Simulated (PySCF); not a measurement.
[RuCp(CO)2(C2H2)]+, C9H7O2Ru (charge +1 and singlet state).
Bonds: Ru1–C2, Ru1–C3, Ru1–C4, Ru1–C5, Ru1–C6, Ru1–C12, Ru1–C14, Ru1–C16, Ru1–C17, C2–C3, C2–C6, C3–C4, C4–C5, C5–C6, C12–O13, C14–O15, C16–C17. Hydrogens: H7 on C2; H8 on C3; H9 on C4; H10 on C5; H11 on C6; H18 on C16; H19 on C17.

Computed by this run: PBE0-D3(BJ)/def2-SVP geometry optimisation, gas phase, def2 core potentials past Kr (PySCF 2.14.0); density fitting, grid level 1; the optimiser is geomeTRIC in internal coordinates, started from a GFN2-xTB structure with every atom displaced at random (about 0.03 Å).

Step 0: E = -16090.3470 eV
```
atom  x, y, z in Å  |  force x, y, z in eV/Å
Ru1     0.1408    0.1183   -0.4732   -2.593   1.932  -0.053
C2      0.3872   -1.0170    1.3879   -0.650   0.305   0.489
C3     -1.0012   -0.5010    1.3790    7.328   2.957  -0.316
C4     -0.7788    0.9168    1.4183   -8.759  -0.474   1.024
C5      0.4946    1.2715    1.3438    4.538   2.657   0.875
C6      1.2748    0.1062    1.4102   -0.055  -1.875   0.061
H7      0.7053   -2.0452    1.5538   -0.093  -0.127  -0.278
H8     -1.7831   -1.0759    1.5469   -4.452  -2.600   0.478
H9     -1.7161    1.6011    1.6411    2.090  -1.009  -0.942
H10     0.8751    2.2853    1.5697   -0.128  -0.397  -0.633
H11     2.3324    0.0393    1.5838    0.684   0.030  -0.239
C12     1.6161    0.4653   -1.5403   -5.934  -1.744   4.375
O13     2.4639    0.6598   -2.1788    6.923   1.665  -5.067
C14    -0.8424    1.4912   -1.5213    3.123  -4.501   2.946
O15    -1.3488    2.2532   -2.1233   -2.472   3.625  -2.621
C16    -0.0853   -1.7137   -1.6036    1.753  -0.875   0.039
C17    -1.2027   -1.2198   -1.6691   -1.469   0.579   0.127
H18     0.6624   -2.4573   -1.7666    0.468  -0.433  -0.162
H19    -2.2568   -1.1848   -1.8737   -0.302   0.286  -0.103
```

Task: Estimate the geometry and energy of step 1. (The exact step hangs on the optimiser's Hessian estimate; all steps are aligned on step 0, rigid shifts and turns removed.)

Result: E = -16091.7261 eV, largest force 1.524 eV/Å
```
atom  x, y, z in Å  |  force x, y, z in eV/Å
Ru1     0.1194    0.1403   -0.4556   -0.804   1.174  -0.375
C2      0.3921   -1.0201    1.4137   -0.184   0.660   0.367
C3     -0.9527   -0.4767    1.4057    0.638  -0.777   0.531
C4     -0.8715    0.9417    1.4316   -0.584  -1.194   0.049
C5      0.4924    1.2966    1.3826    0.970   0.288   0.408
C6      1.2770    0.0931    1.4242   -0.028  -0.274   0.242
H7      0.7010   -2.0587    1.5358   -0.185  -0.030  -0.195
H8     -1.8256   -1.1112    1.5525   -0.261   0.203  -0.347
H9     -1.7452    1.5758    1.5506   -0.002   0.341  -0.273
H10     0.8798    2.3025    1.5406    0.074   0.063  -0.362
H11     2.3597    0.0197    1.5423   -0.001   0.142  -0.222
C12     1.6377    0.4662   -1.5629   -1.168  -0.449   0.869
O13     2.5311    0.6664   -2.2150    1.070   0.259  -0.710
C14    -0.8254    1.4465   -1.4896    0.944  -1.071   0.523
O15    -1.3638    2.2315   -2.0876   -0.677   0.868  -0.535
C16    -0.0763   -1.7276   -1.6088   -0.046  -0.077  -0.031
C17    -1.2045   -1.1941   -1.6447    0.231  -0.328   0.170
H18     0.6803   -2.4825   -1.7954   -0.020   0.071  -0.033
H19    -2.2682   -1.1158   -1.8353    0.035   0.131  -0.076
```

The energy changes by -1.3791 eV. The first-order estimate −F·Δx gives -2.5684 eV and the mean of the old and new forces, exact on a quadratic surface, -1.4195 eV. The step makes an angle of 58° with the force vector and moves no atom by more than 0.098 Å.

What follows is the cost of the whole optimisation. The run took 14 min wall on one thread, Arm Neoverse V2 (aarch64), shared host, and the process peaked at 1.2 GiB of memory.
